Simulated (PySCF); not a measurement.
PySCF was given this input:
```python
from pyscf import gto, scf, dft, tdscf

mol = gto.M(
    atom='''
F    -0.00000000   -0.00000000   -1.14069936
H     0.00000000    0.00000000    0.00000000
F     0.00000000    0.00000000    1.14069936
''',
    basis='def2-tzvp',
    charge=-1,
    verbose=3,
)

mf = dft.RKS(mol)
mf.xc = 'pbe0'
mf.kernel()
td = mf.TDDFT()
td.nstates = 5
td.kernel()
td.analyze()
```

Problem. What does this run give for the HOMO energy, number of basis functions?

Solution. 
| Quantity | Value |
|---|---|
| HOMO energy | -2.32 eV |
| number of basis functions | 68 |
